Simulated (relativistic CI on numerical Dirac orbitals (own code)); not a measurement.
# Np⁴⁺: 6p photoemission

Computed with this model: Dirac-Coulomb-Breit CI, separate exchange-only KLI orbitals for each configuration, a model potential for QED, valence Slater integrals scaled by 0.9, multiplet model of photoemission in the sudden approximation; configurations [Rn] 5f3 → [Xe] 4f14 5d10 5f3 6s2 6p5; 300 K; Lorentzian 0.8 eV and Gaussian 0.5 eV FWHM. Energies are those of the free ion, without screening or charge transfer. The energies are binding energies and can lie tens of eV above those of solids. S is read from ⟨S²⟩ = S(S + 1).

Computed curve for free ion, scaled to 100 at the maximum (points under 2 are left out and the grid is thinned):

(Energy (eV), Intensity): (56.9, 2.0), (57.3, 2.5), (57.8, 3.3), (58.2, 4.3), (58.7, 6.6), (59.1, 10.3), (59.6, 22.0), (60.0, 45.8), (60.5, 75.6), (60.9, 83.6), (61.4, 99.6), (61.8, 86.1), (62.3, 42.8), (62.7, 25.2), (63.2, 17.5), (63.6, 15.4), (64.1, 12.9), (64.5, 9.5), (65.0, 6.4), (65.4, 4.9), (65.9, 3.4), (66.3, 2.6), (69.7, 2.0), (70.1, 2.4), (70.6, 3.4), (71.0, 4.8), (71.5, 9.3), (71.9, 19.9), (72.4, 46.9), (72.8, 42.3), (73.3, 20.9), (73.7, 21.0), (74.2, 26.0), (74.6, 22.7), (75.1, 25.3), (75.5, 20.2), (76.0, 8.9), (76.4, 4.8), (76.9, 2.8), (77.3, 2.0)

The ground state has S = 1.39, and the centroid lies at 65.40 eV.
